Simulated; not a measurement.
C2H4CuO6⁻, that is Cu(ox)(H2O)2 with one electron more. Charge -1, multiplicity 3. Geometry PBE-D4/def2-SVP, that of the neutral doublet; atoms count from 1.

```xyz
13

Cu    0.911   -0.744    0.192
O    -1.159   -0.387    0.825
C    -1.548    0.776    0.514
O    -2.238    1.637    1.023
C    -0.877    1.203   -1.023
O    -1.691    1.567   -1.849
O     0.376    1.026   -0.990
O     1.583   -1.183   -1.690
H     1.271   -0.290   -1.995
H     1.014   -1.816   -2.170
O     0.982   -0.910    2.230
H     0.002   -0.749    2.263
H     1.372   -0.131    2.671
```

The highest occupied level of the charge -1 triplet lies above zero (up to 1.16 eV). Energy differences disagree on whether the electron is bound (positive means bound): -0.13 eV (vertical, to the charge 0 doublet, at PBE0-D4/def2-TZVP), but 0.36 eV at LDA (SPW92)/def2-TZVP. At PBE0-D4/def2-TZVP a singlet of charge -1 lies 2.60 eV below the triplet at the same geometry.

Problem. Estimate the Mulliken populations from the PBE0/def2-TZVP orbitals of the program.

Solution. 
```json
{"atom": "Cu1", "charge (e)": "-0.37", "spin (α − β)": "1.39", "d electrons": "9.68"}
{"atom": "O2", "charge (e)": "-0.46", "spin (α − β)": "0.12", "d electrons": "–"}
{"atom": "C3", "charge (e)": "0.34", "spin (α − β)": "0.03", "d electrons": "–"}
{"atom": "O4", "charge (e)": "-0.36", "spin (α − β)": "0.10", "d electrons": "–"}
{"atom": "C5", "charge (e)": "0.34", "spin (α − β)": "0.03", "d electrons": "–"}
{"atom": "O6", "charge (e)": "-0.36", "spin (α − β)": "0.10", "d electrons": "–"}
{"atom": "O7", "charge (e)": "-0.46", "spin (α − β)": "0.12", "d electrons": "–"}
{"atom": "O8", "charge (e)": "-0.45", "spin (α − β)": "-0.07", "d electrons": "–"}
{"atom": "H9", "charge (e)": "0.37", "spin (α − β)": "-0.01", "d electrons": "–"}
{"atom": "H10", "charge (e)": "0.24", "spin (α − β)": "0.12", "d electrons": "–"}
{"atom": "O11", "charge (e)": "-0.45", "spin (α − β)": "-0.07", "d electrons": "–"}
{"atom": "H12", "charge (e)": "0.37", "spin (α − β)": "-0.01", "d electrons": "–"}
{"atom": "H13", "charge (e)": "0.24", "spin (α − β)": "0.12", "d electrons": "–"}
```
Mulliken values and Mayer orders depend strongly on the basis.

Problem. Where does the spin sit?

Solution. Summed by element: Cu 1.39, O 0.32, C 0.05, H 0.23, of 2 unpaired in all. Largest on single atoms: Cu1 1.39, O2 0.12, O7 0.12.

Problem. And the Mayer bond orders between bonded heavy atoms (over 0.3)?

Solution. O2–C3 1.50 (1.27 Å); C3–O4 1.96 (1.21 Å); C3–C5 0.71 (1.73 Å); C5–O6 1.96 (1.21 Å); C5–O7 1.50 (1.27 Å).
